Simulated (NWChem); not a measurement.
|  | SMILES | formula | geometry optimised at |
|---|---|---|---|
| A | [SeH][GeH3] | GeH4Se | PBE0/def2-SVP |
| B | [F][Ca][Br] | CaBrF | PBE0/def2-SVP |
| C | [NH2][GaH][Cl] | GaNH3Cl | PBE0/def2-SVP |
| D | [Br][Ba][F] | BaBrF | PBE0/def2-SVP |

Task: Rank by static isotropic polarisability, lowest first, as NWChem gives it at PBE0/def2-SVPD; def2 core potentials past Kr. Flexible species stand in one conformer each, which need not be the lowest.

Result: B (48.2 bohr³), C (51.3 bohr³), D (60.9 bohr³), A (63.0 bohr³)
